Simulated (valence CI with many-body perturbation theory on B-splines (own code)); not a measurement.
Level structure of Sg⁹²⁺

Calculated by configuration interaction combined with many-body perturbation theory (CI+MBPT): four valence electrons over a frozen Dirac-Fock core [Ne], radial functions for each j: 11 s, 11 p, 10 d, 8 f, 5 g, 2 h, with the one-electron correlation potential Σ1 (screened to all orders), the two-electron term Σ2, the three-electron term Σ3, Breit, model QED; selected single and double excitations, second order for the rest, scaled by the run's own slope (own B-spline code, finite nucleus).

No measured spectrum was set against this ion. As an estimate, large intervals hold to a few tenths of a per cent, small ones and those within an open d or f shell to about a per cent. Among the levels kept, up to 700 cm⁻¹ of a level comes from second order outside the variational space, and about a tenth of that is noise between levels of different J, which matters for small intervals.

Levels 136 to 174 of 174, with energies above the lowest level, (3s^2 3p1/2^2) J=0. "Leading %" is the weight of the configuration and term that name the level; weights of strongly mixed levels are sums over their largest components and can fall short. In the jj column 3d3/2^4 stands for four electrons in 3d with j = 3/2. Lifetimes count E1, E2, E3, M1 and M2 decay at the calculated energies, and are blank where another channel may lead or the interval is too uncertain; long ones can be off by a factor of two.

| No. | Configuration | Term | J | E (eV) | Leading % | Leading jj | Second component | Lifetime |
| --- | --- | --- | --- | --- | --- | --- | --- | --- |
| 136 | 3p³3d | ⁵D° | 0 | 7571.8 | 46 | 3p1/2 3p3/2^2 3d3/2 (84 %) | 21 % 3p³3d ³P° | 10.4 fs |
| 137 | 3p³3d | ³F° | 3 | 7579.4 | 32 | 3p1/2 3p3/2^2 3d3/2 (91 %) | 28 % 3p³3d ³G° | 8.23 fs |
| 138 | 3p³3d | ³G° | 4 | 7579.8 | 40 | 3p1/2 3p3/2^2 3d3/2 (80 %) | 32 % 3p³3d ¹G° | 9.83 fs |
| 139 | 3s3p3d² | ⁵D° | 1 | 7599.1 | 26 | 3s 3p3/2 3d3/2^2 (70 %) | 14 % 3s3p3d² ⁵F° | 7.52 fs |
| 140 | 3p³3d | ⁵D° | 2 | 7599.5 | 17 | 3s 3p3/2 3d3/2^2 (54 %) | 14 % 3s3p3d² ⁵F° | 8.20 fs |
| 141 | 3s3p3d² | ⁵F° | 3 | 7608.7 | 13 | 3s 3p3/2 3d3/2^2 (58 %) | 12 % 3s3p3d² ³F° | 9.90 fs |
| 142 | 3p³3d | ³F° | 2 | 7613.7 | 61 | 3p1/2 3p3/2^2 3d3/2 (88 %) | 16 % 3p³3d ¹D° | 7.77 fs |
| 143 | 3s3p3d² | ⁵D° | 0 | 7622.8 | 62 | 3s 3p3/2 3d3/2^2 (84 %) | 20 % 3s3p3d² ³P° | 5.85 fs |
| 144 | 3s²3p4s | ³P° | 0 | 7626.7 | 100 | 3s^2 3p1/2 4s (100 %) |  | 2.86 fs |
| 145 | 3s²3p4s | ³P° | 1 | 7630.0 | 67 | 3s^2 3p1/2 4s (100 %) | 33 % 3s²3p4s ¹P° | 2.48 fs |
| 146 | 3s3p3d² | ⁵G° | 3 | 7635.4 | 13 | 3s 3p3/2 3d3/2^2 (63 %) | 11 % 3s3p3d² ³G° | 5.54 fs |
| 147 | 3s3p²3d | ⁵F | 5 | 7638.3 | 65 | 3s 3p3/2^2 3d5/2 (100 %) | 35 % 3s3p²3d ³G | 43.6 fs |
| 148 | 3s3p3d² | ³F° | 4 | 7639.7 | 23 | 3s 3p3/2 3d3/2^2 (80 %) | 22 % 3s3p3d² ³G° | 6.43 fs |
| 149 | 3p³3d | ³P° | 1 | 7643.6 | 16 | 3p1/2 3p3/2^2 3d3/2 (64 %) | 16 % 3p³3d ³S° | 6.72 fs |
| 150 | 3s3p²3d | ³F | 4 | 7644.0 | 50 | 3s 3p3/2^2 3d5/2 (100 %) | 37 % 3s3p²3d ⁵D | 36.3 fs |
| 151 | 3s3p3d² | ⁵F° | 2 | 7645.1 | 12 | 3s 3p3/2 3d3/2^2 (64 %) | 11 % 3p³3d ³D° | 6.63 fs |
| 152 | 3p³3d | ³D° | 1 | 7660.1 | 17 | 3p1/2 3p3/2^2 3d3/2 (66 %) | 16 % 3p³3d ³P° | 4.82 fs |
| 153 | 3s3p²3d | ³P | 0 | 7681.8 | 70 | 3s 3p3/2^2 3d5/2 (99 %) | 24 % 3s3p²3d ¹S | 36.4 fs |
| 154 | 3s3p3d² | ³P° | 2 | 7681.8 | 23 | 3s 3p3/2 3d3/2^2 (66 %) | 13 % 3s3p3d² ⁵P° | 4.90 fs |
| 155 | 3s3p²3d | ³P | 1 | 7691.7 | 44 | 3s 3p3/2^2 3d5/2 (99 %) | 18 % 3s3p²3d ³S | 19.5 fs |
| 156 | 3s3p²3d | ³D | 3 | 7693.8 | 41 | 3s 3p3/2^2 3d5/2 (99 %) | 19 % 3s3p²3d ¹F | 23.9 fs |
| 157 | 3s3p3d² | ³F° | 2 | 7698.6 | 33 | 3s 3p3/2 3d3/2^2 (81 %) | 14 % 3s3p3d² ¹D° | 3.70 fs |
| 158 | 3s3p3d² | ³D° | 1 | 7698.9 | 22 | 3s 3p3/2 3d3/2^2 (74 %) | 10 % 3p³3d ³D° | 3.94 fs |
| 159 | 3s3p3d² | ³G° | 3 | 7707.3 | 29 | 3s 3p3/2 3d3/2^2 (70 %) | 12 % 3s3p3d² ¹F° | 3.53 fs |
| 160 | 3s3p²3d | ³P | 2 | 7719.0 | 35 | 3s 3p3/2^2 3d5/2 (99 %) | 29 % 3s3p²3d ³D | 28.3 fs |
| 161 | 3s3p²3d | ³D | 3 | 7720.1 | 73 | 3s 3p3/2^2 3d5/2 (100 %) | 6 % 3s3p²3d ³F | 11.5 fs |
| 162 | 3s3p²3d | ³F | 4 | 7727.4 | 60 | 3s 3p3/2^2 3d5/2 (100 %) | 17 % 3s3p²3d ¹G | 6.83 fs |
| 163 | 3s3p²3d | ³D | 3 | 7740.5 | 50 | 3s 3p3/2^2 3d5/2 (99 %) | 17 % 3s3p²3d ¹F | 8.02 fs |
| 164 | 3s3p²3d | ¹D | 2 | 7744.4 | 45 | 3s 3p3/2^2 3d5/2 (99 %) | 29 % 3s3p²3d ³D | 12.6 fs |
| 165 | 3s3p3d² | ¹P° | 1 | 7751.0 | 16 | 3s 3p3/2 3d3/2^2 (74 %) | 14 % 3s3p3d² ³D° | 3.35 fs |
| 166 | 3s²3p4p | ³D | 1 | 7756.2 | 74 | 3s^2 3p1/2 4p1/2 (100 %) | 22 % 3s²3p4p ¹P | 7.74 fs |
| 167 | 3s3p²3d | ¹P | 1 | 7763.2 | 36 | 3s 3p3/2^2 3d5/2 (99 %) | 29 % 3s3p²3d ³P | 7.50 fs |
| 168 | 3s3p²3d | ¹D | 2 | 7781.4 | 33 | 3s 3p3/2^2 3d5/2 (99 %) | 26 % 3s3p²3d ³P | 6.83 fs |
| 169 | 3s²3p4p | ³P | 0 | 7789.0 | 67 | 3s^2 3p1/2 4p1/2 (100 %) | 33 % 3s²3p4p ¹S | 7.84 fs |
| 170 | 3p²3d² | ³F | 2 | 7901.4 | 24 | 3p1/2 3p3/2 3d3/2^2 (95 %) | 23 % 3p²3d² ⁵G | 12.8 fs |
| 171 | 3p²3d² | ⁵F | 1 | 7910.7 | 50 | 3p1/2 3p3/2 3d3/2^2 (98 %) | 35 % 3p²3d² ³D | 11.7 fs |
| 172 | 3p²3d² | ³G | 3 | 7917.5 | 34 | 3p1/2 3p3/2 3d3/2^2 (99 %) | 26 % 3p²3d² ⁵G | 11.1 fs |
| 173 | 3p²3d² | ³H | 4 | 7921.1 | 38 | 3p1/2 3p3/2 3d3/2^2 (99 %) | 18 % 3p²3d² ¹G | 11.7 fs |
| 174 | 3s3p²4s | ⁵P | 1 | 7938.0 | 39 | 3s 3p1/2^2 4s (100 %) | 33 % 3s3p²4s ³S | 2.88 fs |

Cost: the run behind this needed 2.2 min of wall time on one thread of AMD EPYC 7R43 (Zen 3). The host was shared with other jobs, which can slow a run.
